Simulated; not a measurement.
Reactions of ClH₃MgOSi, SMILES `[SiH3][O][Mg][Cl]`.

Calculated with an electronic-structure code (gas phase, PBE0-D4/def2-TZVP geometries, no zero-point term in ΔE). CCSD(T)/CBS adds triple-zeta CCSD(T) − MP2 to the extrapolated MP2 energy (def2 sets, frozen cores). This one scheme is used for every species, atoms too. Functionals use def2-TZVPP. No spin–orbit coupling; open shells (•) take unrestricted orbitals. Spin–orbit coupling would lower the free atoms: a little for Cl, O, Si. Bonds to Ge, Mg are less sure, by a few kJ/mol each and by 10 to 20 or more in all where they break to atoms, as the def2 sets lack core-valence functions. Scalar relativity is left out up to krypton. Each species was taken in one conformer, which may not be the lowest.

```
                                                                     reaction  PBE0-D4 (eV)  r2SCAN-D4 (eV)  CCSD(T)/CBS(def2) (eV)
                      `[SiH3][O][Mg][Cl]` + CH₃OH → `C[O][Mg][O][SiH3]` + HCl          0.91            0.87                    0.82
`[SiH3][O][Mg][Cl]` + `[CH3][Ge][OH]` → `[CH3][Ge][O][SiH3]` + `[OH][Mg][Cl]`          0.23            0.24                    0.24
                             `[SiH3][O][Mg][Cl]` + H₂ → `[MgH][Cl]` + silanol          1.23            1.38                    1.43
                              `[SiH3][O][Mg][Cl]` → `[OH][Mg][Cl]` + `[SiH2]`          3.71            3.87                    3.70
                      `[SiH3][O][Mg][Cl]` → Cl• + 3 H• + Mg (atom) + O• + Si•         22.56           23.20                   23.33
```

Largest T1 diagnostic: 0.014, for `[SiH2]`.

Wall times of runs on species here (2 to 11 atoms): PBE0-D4/def2-TZVPP single point (11 runs), 0.05 to 6.5 s each; r2SCAN-D4/def2-TZVPP single point (11 runs), 0.2 to 10 s each; PBE0-D4/def2-TZVP relaxation (11 runs), 0.15 to 70 s each; PBE0-D4/def2-TZVP vibrational analysis (11 runs), 0.15 s to 7.9 min each. They ran on 2 to 4 threads of Arm Neoverse V1 (where recorded). Some hosts were shared, so the times are rough. The program was a development build.
